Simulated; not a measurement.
Species: Rh. Configuration: [Kr] 4d8 5s1. Calculated with a radial shooting solver on a logarithmic mesh with Libxc functionals: scalar-relativistic Kohn-Sham, PBE, spin-polarised, spherical densities, point nucleus; open shells are filled with parallel spins first (spin-orbit coupling, left out, can overturn this in heavy ions).

Unscreened Slater integrals over Kohn-Sham orbitals (eV). They are taken over the spin-up orbitals.

\begin{tabular}{lr}
integral & value \\ \hline
F0(5s,5s) & 7.6072 \\
F0(5s,4d) & 9.3612 \\
G2(5s,4d) & 1.7571 \\
F0(5s,4p) & 9.7843 \\
G1(5s,4p) & 0.52237 \\
F0(5s,4s) & 9.8567 \\
G0(5s,4s) & 0.33352 \\
F0(4d,4d) & 15.748 \\
F2(4d,4d) & 7.6102 \\
F4(4d,4d) & 4.8975 \\
F0(4d,4p) & 18.395 \\
F2(4d,4p) & 8.7278 \\
G1(4d,4p) & 10.815 \\
G3(4d,4p) & 6.5538 \\
F0(4d,4s) & 18.977 \\
G2(4d,4s) & 7.7583 \\
F0(4p,4p) & 22.630 \\
F2(4p,4p) & 11.852 \\
F0(4p,4s) & 23.692 \\
G1(4p,4s) & 16.048 \\
F0(4s,4s) & 24.935 \\
\end{tabular}

Derived for the open shells (J is the average intra-shell exchange parameter used in DFT+U). 4d: Racah B = F2/49 - 5 F4/441 = 0.09978 eV, C = 35 F4/441 = 0.3887 eV, C/B = 3.90, F4/F2 = 0.644, J = (F2 + F4)/14 = 0.8934 eV.

Timing: the calculation behind this took 0.23 s of wall time on one thread (processor not recorded).
